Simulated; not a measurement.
Results of a calculation; reference values are marked as such.
All-electron atom: Eu+ in [Xe] 4f7 6s1. Code: a radial shooting solver on a logarithmic mesh with Libxc functionals. Model: scalar-relativistic Kohn-Sham, PBE, spin-polarised, spherical densities, point nucleus; open shells are filled with parallel spins first (spin-orbit coupling, left out, can overturn this in heavy ions).

Normalised radial functions P(r) = r R(r), r in bohr:

r	5p up
0.0009298	0.0008
0.001467	0.0017
0.002333	0.0038
0.003681	0.0083
0.005808	0.0179
0.009237	0.0378
0.01457	0.0745
0.02299	0.1329
0.03657	0.1982
0.0577	0.2001
0.09103	0.0346
0.1448	-0.2518
0.2284	-0.2216
0.3604	0.2954
0.5732	0.3563
0.9043	-0.4589
1.427	-0.9086
2.269	-0.5239
3.58	-0.1186
5.649	-0.0080
8.984	-0.0001

5p up: eigenvalue -30.779 eV, 3 radial nodes at r = 0.0965, 0.284, 0.719 bohr, <r> = 1.62 bohr, 90 % of the charge inside 2.38 bohr.

Cost: the calculation behind this took 0.33 s of wall time on one thread of Intel Xeon Platinum 8488C. The host was shared, so the time is rough.
